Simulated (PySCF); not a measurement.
## Correlation energy of At (astatine, neutral)

[Xe] 4f14 5d10 6s2 6p5, 2P determinant. Computed with PySCF 2.14 in aug-cc-pVDZ-PP with ECP60MDF (5s4p3d, 32 functions), with a scalar-relativistic core potential. Frozen: 5s2 5p6 5d10; 7 electrons correlated.

```csv
level,correlation energy (mhartree)
CCSD,-82.08
(T),-1.21
CCSD(T),-83.29
CCSDT,-83.50
```

Diagnostics: T1 = 0.0081, D1 = 0.0162, largest double amplitude 0.032.

**Question.** Is a single reference adequate?

**Answer.** Yes, within this model without spin-orbit coupling: T1 lies below 0.03 and no double amplitude reaches 0.07.
